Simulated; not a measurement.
Species: the nobelium ion No3+. Configuration: [Rn] 5f13. Calculated with a radial shooting solver on a logarithmic mesh with Libxc functionals: scalar-relativistic Kohn-Sham, BP86, spin-unpolarised, spherical densities, finite nucleus; Fermi nuclear charge, rms radius 5.9 fm (estimated from 0.836 A^(1/3) + 0.57 fm).

Radial electron density D(r) = 4 pi r^2 rho(r):

r (bohr),D(r) (e/bohr)
0.0008836,33.65
0.00102,39.74
0.001179,46.69
0.001372,55.02
0.001584,63.86
0.00183,73.59
0.002113,84.11
0.002441,95.24
0.002841,107.3
0.003281,118.7
0.00379,129.4
0.004377,138.8
0.005095,146.7
0.005884,151.5
0.006795,153.2
0.007848,151.8
0.009063,147.5
0.01055,141.2
0.01219,135.5
0.01407,132.2
0.01625,133.8
0.01892,142.6
0.02185,157.5
0.02524,176.3
0.02914,194.3
0.03366,205.5
0.03918,205.3
0.04525,193.8
0.05226,177.1
0.06036,165.2
0.07026,167.1
0.08115,182.1
0.09371,198.9
0.1082,202.2
0.125,184.6
0.1455,153.9
0.168,134.0
0.1941,135.2
0.2241,148.6
0.2609,151.6
0.3013,130.8
0.348,96.38
0.4019,68.06
0.4642,56.34
0.5404,55.69
0.6241,54.36
0.7207,47.43
0.8323,37.56
0.969,28.17
1.119,21.44
1.292,16.03
1.493,11.22
1.724,7.044
2.007,3.703
2.318,1.700
2.676,0.6454
3.091,0.1976
3.598,0.04391
4.156,0.008206
4.799,0.001164

D(r) has 5 maxima, at r = 0.00685, 0.0362, 0.103, 0.247, 0.562 bohr, and minima at 0.0145, 0.0643, 0.179, 0.503 bohr, inside which lie 1.80, 10.72, 30.34, 63.54 electrons.

Time and hardware: the run behind this took 0.26 s of wall time on one thread (processor not recorded).
